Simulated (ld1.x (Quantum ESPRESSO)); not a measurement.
Building the PAW potential for Bi (Z = 83) (PBEsol, fully relativistic).

ld1.x (Quantum ESPRESSO) 7.5 input, shortened:

```
&input
   title='Bi', zed=83., rel=2, dft='PBESOL', iswitch=3,
   config='[Xe] 4f14 5d10 6s2 6p3', rel_dist='average'
 /
 &inputp
   pseudotype=3, lpaw=.true., tm=.true., lloc=-1, rcloc=2.20,
   nlcc=.true., new_core_ps=.true., rcore=1.45,
   which_augfun='PSQ', rmatch_augfun_nc=.true.
 /
4
6S  1  0   2.00   0.00  1.65  2.30  0.0
6S  1  0   0.00  -0.10  1.65  2.30  0.0
6P  2  1   3.00   0.00  2.25  2.45  0.0
6P  2  1   0.00   1.85  2.25  2.45  0.0
 &test
   configts(1)='6s2 6p3'
 /
```

Open shells are filled in proportion to 2j + 1 (rel_dist='average').

All-electron outer shells of the reference configuration (PBEsol, scalar-relativistic, ld1.x):

```json
{"shell": "5p", "level (eV)": "-95.82", "outermost node (bohr)": "0.48", "outermost maximum (bohr)": "0.86"}
{"shell": "5d", "level (eV)": "-27.06", "outermost node (bohr)": "0.51", "outermost maximum (bohr)": "1.03"}
{"shell": "6s", "level (eV)": "-14.53", "outermost node (bohr)": "0.98", "outermost maximum (bohr)": "1.86"}
{"shell": "6p", "level (eV)": "-4.60", "outermost node (bohr)": "1.14", "outermost maximum (bohr)": "2.44"}
```

Task: Does the generator finish with these settings?

Result: Yes, a potential is produced and its reference levels are reproduced.

Task: Tests: 6s2 6p2; 6s2 6p1; 6s2 6p0; 6s1 6p0; 6s0 6p5; 6s1 6p4; 6s1 6p3. Which has the largest error in its energy relative to the reference configuration, and how large is it?

Result: 6s1 6p0, with -1074 meV (all-electron minus pseudo) on +92.61 eV.

The ghost test of this file was not conclusive.

Timing: the run behind this took 2.4 s (wall time) on one thread (processor not recorded).
